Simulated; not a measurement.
Question: Valence configurations of Po II. Calculated with a radial shooting solver on a logarithmic mesh with Libxc functionals: Dirac Kohn-Sham, PBE, spin-unpolarised, spherical densities, finite nucleus; open shells fill j = l - 1/2 first; Fermi nuclear charge, rms radius 5.5628 fm. Order these by energy: [Xe] 4f13 5d10 6s2 6p4; [Xe] 4f14 5d9 6s1 6p5; [Xe] 4f14 5d8 6s2 6p5; [Xe] 4f12 5d10 6s2 6p5; [Xe] 4f14 5d9 6s2 6p4; [Xe] 4f14 5d8 6s1 6p6; [Xe] 4f14 5d10 6p5; [Xe] 4f14 5d9.5 6s2 6p3.5; [Hg] 6p3; [Xe] 4f13 5d9 6s2 6p5.

Answer: From the lowest, in eV above it: [Hg] 6p3 0.000; [Xe] 4f14 5d9.5 6s2 6p3.5 14.252; [Xe] 4f14 5d10 6p5 25.706; [Xe] 4f14 5d9 6s2 6p4 29.385; [Xe] 4f14 5d9 6s1 6p5 43.045; [Xe] 4f14 5d8 6s2 6p5 62.282; [Xe] 4f14 5d8 6s1 6p6 76.888; [Xe] 4f13 5d10 6s2 6p4 175.56; [Xe] 4f13 5d9 6s2 6p5 210.43; [Xe] 4f12 5d10 6s2 6p5 371.18. NIST lists [Hg] 6p3 as the ground configuration; this level of theory agrees among the configurations tried. The energies are those of spherical spin-averaged densities, not of single terms.

Time and hardware: 10 timed runs behind this took 0.18 s of wall time each, on one thread (processor not recorded).
